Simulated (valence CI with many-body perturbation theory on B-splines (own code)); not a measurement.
Basis-set convergence for Rg³⁸⁺

Calculated by relativistic CI+MBPT: five valence electrons over a frozen Dirac-Fock core [Xe] 4f14, radial functions for each j: 7 s, 7 p, 8 d, 6 f, 4 g, 1 h, with the one-electron correlation potential Σ1, the two-electron term Σ2, the three-electron term Σ3, Breit, model QED; selected CI, second order for the rest, scaled by the run's own slope (own B-spline code, finite nucleus).

The last digits are not significant, and no measured levels were compared; by estimate large intervals hold to a few tenths of a per cent, small ones and those within an open d or f shell to about a per cent. Among the levels kept, up to 280 cm⁻¹ of a level comes from second order outside the variational space, and about a tenth of that is noise between levels of different J, which matters for small intervals. Only levels of the ground parity were solved; by the run's estimate the other parity begins above the list, which can be wrong where configurations are misplaced. The start configuration was taken from a lighter ion of the sequence.

The reference run has the lowest level (5d3/2^4 5d5/2) J=5/2 and an ionisation energy of 1348.62 eV. Its largest variational space holds 19995 state functions.

Levels are named by their leading jj configuration (3d3/2^4 stands for four electrons in 3d with j = 3/2), which in mixed levels can hold well under half, so a name can repeat and another be missing. Letters in brackets count levels of one name in rising energy.

Changed runs:
A. basis 6 s, 6 p, 5 d, 5 f, 1 g
B. basis 5 s, 5 p, 4 d, 4 f

Excitation energies of the reference run in cm⁻¹, and shifts in cm⁻¹:

```csv
Level,Reference,A,B
(5d3/2^3 5d5/2^2) J=5/2 [a],265131,-303,-796
(5d3/2^3 5d5/2^2) J=7/2 [a],294472,-214,+191
(5d3/2^3 5d5/2^2) J=3/2 [a],298564,-141,+153
(5d3/2^3 5d5/2^2) J=11/2,301957,-15,+335
(5d3/2^3 5d5/2^2) J=9/2,313459,-161,+728
(5d3/2^3 5d5/2^2) J=5/2 [b],322341,-73,+1184
(5d3/2^3 5d5/2^2) J=7/2 [b],332696,-73,+1292
(5d3/2^3 5d5/2^2) J=1/2,332789,+1.1,+1394
(5d3/2^3 5d5/2^2) J=3/2 [b],378837,+120,+2029
(5d3/2^2 5d5/2^3) J=5/2 [a],556338,-385,-838
(5d3/2^2 5d5/2^3) J=7/2 [a],580025,-368,-10
(5d3/2^2 5d5/2^3) J=11/2,584918,-244,+28
Ionisation energy (eV),1348.62,-0.08,-0.25
```

Timing: 3 timed runs behind this took 57 s to 2.5 min of wall time each, on one thread of Arm Neoverse V2. The hosts were shared with other jobs.
